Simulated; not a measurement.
Reactions of ClFH₃N₂Nb, SMILES `[NH]=[Nb]([NH2])([F])[Cl]`.

Program: an electronic-structure code. Geometries: PBE0-D4/def2-TZVP. ΔE: electronic, gas phase. CBS: MP2 limit from def2 TZ/QZ plus the TZ coupled-cluster correction, frozen cores. This one scheme is used for every species. def2 core potentials past Kr. For Nb outer-core shells are correlated without core-valence functions, which leaves a few kJ/mol of doubt a bond. Each species was taken in one conformer, which may not be the lowest.

```json
{"reaction": "`[NH]=[Nb]([NH2])([F])[Cl]` + NH₃ → `[NH]=[Nb]([NH2])([NH2])[Cl]` + H–F", "HF/CBS(def2) (kcal/mol)": "23.3"}
{"reaction": "`[NH]=[Nb]([NH2])([F])[Cl]` + HCl → `[NH]=[Nb]([NH2])([Cl])[Cl]` + H–F", "HF/CBS(def2) (kcal/mol)": "1.8"}
{"reaction": "`[NH]=[Nb]([NH2])([F])[Cl]` + NH₃ → `[NH]=[Nb]([NH2])([NH2])[F]` + HCl", "HF/CBS(def2) (kcal/mol)": "22.6"}
{"reaction": "`[NH]=[Nb]([NH2])([F])[Cl]` + HCl → `[NH]=[Nb]([F])([Cl])[Cl]` + NH₃", "HF/CBS(def2) (kcal/mol)": "-16.2"}
{"reaction": "`[NH]=[Nb]([NH2])([F])[Cl]` + CH₄ → `[CH3][Nb](=[NH])([F])[Cl]` + NH₃", "HF/CBS(def2) (kcal/mol)": "27.2"}
{"reaction": "`[NH]=[Nb]([NH2])([F])[Cl]` + H–F → `[NH]=[Nb]([NH2])([F])[F]` + HCl", "HF/CBS(def2) (kcal/mol)": "-1.7"}
{"reaction": "`[NH]=[Nb]([NH2])([F])[Cl]` + H₂O → `[NH]=[Nb]([NH2])([OH])[F]` + HCl", "HF/CBS(def2) (kcal/mol)": "8.4"}
{"reaction": "`[NH]=[Nb]([NH2])([F])[Cl]` + `CBF` → `[CH3][Nb](=[NH])([F])[Cl]` + `NBF`", "HF/CBS(def2) (kcal/mol)": "-4.3"}
{"reaction": "`[NH]=[Nb]([NH2])([F])[Cl]` + CH₄ → `[CH3][Nb](=[NH])([NH2])[F]` + HCl", "HF/CBS(def2) (kcal/mol)": "47.5"}
```

(1) Give the CCSD(T)/CBS values in the same order. (An estimate is asked.)

Largest T1 diagnostic: 0.020, for `[NH]=[Nb]([NH2])([OH])[F]`.

Results:

(1) Computed: 18.5, -1.8, 21.0, -14.5, 26.2, 1.5, 9.5, -3.9, 44.2 kcal/mol.

Wall-clock times of runs on species here (2 to 11 atoms): PBE0-D4/def2-TZVP relaxation (16 runs), 0.65 to 44 s each; PBE0-D4/def2-TZVP vibrational analysis (16 runs), 0.8 s to 3.8 min each. They ran on 2 to 4 threads of various AMD EPYC, Arm Neoverse and Intel Xeon processors (where recorded). Some hosts were shared with other jobs. The program was a development build.
